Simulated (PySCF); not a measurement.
# Ionisation energy of At by level of theory

At [Xe] 4f14 5d10 6s2 6p5 (2P) → At⁺ [Xe] 4f14 5d10 6s2 6p4 (3P), as a difference of total energies. All numbers are calculated (PySCF 2.14, scalar relativity through the core potential, in def2-TZVP with the def2 core potential (60 electrons)). Correlated levels: valence: 5s2 5p6 5d10 frozen. The calculations carry no spin-orbit coupling.

| method | ionisation energy (eV) | difference from reference (eV) |
| --- | --- | --- |
| UHF | 8.977 | -0.341 |
| TPSS | 9.949 | +0.631 |
| B3LYP | 10.082 | +0.764 |
| MP2 (valence) | 9.652 | +0.334 |
| SCS-MP2 (valence) | 9.656 | +0.338 |
| CCSD (valence) | 9.686 | +0.368 |
| CCSD(T) (valence) | 9.717 | +0.399 |

Reference: 9.318 eV (measured; NIST Atomic Spectra Database, ionization energies).

Spin-orbit coupling is strong in these open shells (close to jj coupling). The scalar numbers leave it out and a first-order estimate fails, so it can dominate the gap to the real levels.

Errors of the correlated levels include the incompleteness of this basis and the frozen core.
